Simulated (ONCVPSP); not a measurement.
**lawrencium (Lr): one change to an ONCV potential, before and after**

ONCVPSP 4.0.1 input, shortened (lines: element, Z, core and valence counts, functional; n l f; lmax; l rc ep ncon nbas qcut; lloc lpopt rc5 dvloc0; l nproj debl; icmod fcfact rcfact), PBE, fully relativistic:

```
  Lr 103.00   13    6        4      upf
    1    0    2.00
    2    0    2.00
    2    1    6.00
    3    0    2.00
    3    1    6.00
    3    2   10.00
    4    0    2.00
    4    1    6.00
    4    2   10.00
    4    3   14.00
    5    0    2.00
    5    1    6.00
    5    2   10.00
    5    3   13.00
    6    0    2.00
    6    1    6.00
    6    2    1.00
    7    0    2.00
    7    1    1.00
    3
    0    1.85    0.00    4    8    5.10
    1    2.20    0.00    4    8    5.60
    2    2.50    0.00    4    8    3.30
    3    0.90    0.00    5    9   12.40
    4    5    0.85    1.00
    0    2    2.30
    1    2    2.90
    2    2    2.30
    3    2    2.50
    3    3.50    1.50
```

Open shells are filled in proportion to 2j + 1.

All-electron outer shells of the reference configuration (PBE, scalar-relativistic, ld1.x):

```
shell  level (eV)  outermost node (bohr)  outermost maximum (bohr)
   5p     -328.45                   0.34                      0.58
   5d     -166.89                   0.36                      0.64
   6s      -78.09                   0.62                      1.07
   6p      -35.57                   0.72                      1.30
   5f      -19.58                   0.35                      0.76
   7s       -7.24                   1.38                      2.73
   6d       -4.16                   0.85                      1.90
   7p       -2.03                   1.79                      4.02
```

Change: s: qcut 7.6; p: qcut 8.4; d: qcut 4.9; f: qcut 18.6.

Cutoffs: the cutoffs (Ha) at which the residual kinetic energy of the hardest occupied pseudo-wave falls to 1 and 0.1 mHa per electron; they do not see the model core or the augmentation charge, which bear on the density cutoff. Errors are all-electron minus pseudo energies relative to the spin-unpolarised reference configuration.

What does the change do?

The potential gets softer (348 Ha and 411 Ha → 124 Ha and 145 Ha); both files keep a bound ghost (d, p, s); the lowest positive-energy flag moves from d5/2 at 153.7 eV to d3/2 at 12.7 eV; the errors of the 4 common tests hardly move.

| quantity | base | changed |
| --- | --- | --- |
| cutoff, loose | 348 Ha | 124 Ha |
| cutoff, tight | 411 Ha | 145 Ha |
| loose cutoff by channel | s 12 Ha, p 11 Ha, d 20 Ha, f 348 Ha | s 19 Ha, p 19 Ha, d 8.3 Ha, f 124 Ha |
| bound ghosts | s, p3/2, p1/2, d3/2 | s, p3/2, d5/2, p1/2 |
| GHOST(+) flags under 300 eV | d5/2 at 153.7 eV | d3/2 at 12.7 eV |
| error for 5f14 6s2 6p6 6d0 7s2 7p1, meV [ΔE -12.96 eV] | -66 | -59 |
| error for 5f14 6s2 6p6 6d0 7s2 7p0, meV [ΔE -8.95 eV] | -65 | -60 |
| error for 5f14 6s2 6p6 6d0 7s1 7p0, meV [ΔE 5.87 eV] | -53 | -56 |
| error for 5f13 6s2 6p6 6d1 7s2 7p0, meV [ΔE 4.29 eV] | 0.0 | 0.0 |
| s: phases at 1.88 bohr within 0.05 rad from the reference energy up to (Ha; the scan ends near 5) | 4.5 | to the end of the scan |
| p3/2: phases at 2.24 bohr within 0.05 rad from the reference energy up to (Ha; the scan ends near 5) | to the end of the scan | to the end of the scan |
| p1/2: phases at 2.24 bohr within 0.05 rad from the reference energy up to (Ha; the scan ends near 5) | to the end of the scan | to the end of the scan |
| d5/2: phases at 2.54 bohr within 0.05 rad from the reference energy up to (Ha; the scan ends near 5) | to the end of the scan | to the end of the scan |
| d3/2: phases at 2.54 bohr within 0.05 rad from the reference energy up to (Ha; the scan ends near 5) | to the end of the scan | to the end of the scan |
| f7/2: phases at 0.91 bohr within 0.05 rad from the reference energy up to (Ha; the scan ends near 5) | to the end of the scan | to the end of the scan |
| f5/2: phases at 0.91 bohr within 0.05 rad from the reference energy up to (Ha; the scan ends near 5) | to the end of the scan | to the end of the scan |
| rms error of d²Exc/dni dnj with the model core, mHa | 2.48 | 2.48 |

 A true bound ghost makes a file unfit for plane-wave use even where its test errors are small: the radial tests pick states by their node count and pass the ghost by.

Run times: of two timed runs behind this, the shorter needed 9.6 s of wall time and the longer 9.9 s, on one thread (processor not recorded).
